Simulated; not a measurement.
Program: an electronic-structure code. Geometries: PBE0-D4/def2-TZVP. ΔE: electronic, gas phase. CBS: MP2 limit from def2 TZ/QZ plus the TZ coupled-cluster correction, frozen cores. DFT in def2-TZVPP. B3LYP here is the variant with VWN-RPA as its local correlation; programs differ in this. One conformer a species, not always the lowest.

Consider the formal exchange of groups at the Si–F bond: `C[Si](O)(F)Cl` + `SC1C=N1` → `C[Si](O)(S)Cl` + `FC1C=N1`.

| level | ΔE (kJ/mol) | difference from CCSD(T)/CBS |
| --- | --- | --- |
| PBE-D4 | 89.4 | -18.5 |
| r2SCAN-D4 | 98.6 | -9.3 |
| PBE0-D4 | 91.9 | -16.0 |
| B3LYP-D4 | 100.5 | -7.4 |
| ωB97X-V | 96.5 | -11.4 |
| ωB97M-V | 99.3 | -8.6 |
| B2PLYP | 107.2 | -0.7 |
| PBE | 91.4 | -16.5 |
| r2SCAN | 99.1 | -8.8 |
| PBE0 | 93.8 | -14.1 |
| B3LYP | 103.6 | -4.3 |
| HF/def2-TZVPP | 106.0 | -1.9 |
| MP2/def2-TZVPP | 111.8 | 3.9 |
| SCS-MP2/def2-TZVPP | 112.0 | 4.1 |
| CCSD/def2-TZVPP | 107.4 | -0.5 |
| CCSD(T)/def2-TZVPP | 106.6 | -1.3 |
| HF/def2-QZVPP | 108.6 | 0.7 |
| MP2/def2-QZVPP | 113.4 | 5.5 |
| SCS-MP2/def2-QZVPP | 113.7 | 5.8 |
| HF/CBS(def2) | 108.9 | 1.0 |
| MP2/CBS(def2) | 113.1 | 5.2 |
| CCSD/CBS(def2) | 108.7 | 0.8 |
| CCSD(T)/CBS | 107.9 | 0 |

Largest T1 diagnostic among the species: 0.012.

The D4 term adds −3.1 kJ/mol with B3LYP and −1.9 kJ/mol with PBE0; it sums over pairs of atoms, weighted by their polarisabilities, and B3LYP, whose exchange is more repulsive, gets the larger term.

CCSD(T)/CBS has its own doubt, a few kJ/mol and more with outer-core shells, so smaller differences from it don't rank the levels.

Wall times of runs on species here (6 to 10 atoms): PBE-D4/def2-TZVPP single point (4 runs), 1.4 to 2.4 s each; r2SCAN-D4/def2-TZVPP single point (4 runs), 3 to 4.7 s each; MP2/def2-QZVPP single point (4 runs), 8.5 to 19 s each; PBE0-D4/def2-TZVP vibrational analysis (3 runs), 44 s to 1.8 min each. They ran on 2 to 4 threads of Arm Neoverse V1 or Arm Neoverse V2 (where recorded). Some hosts were shared, and the program was a development build.
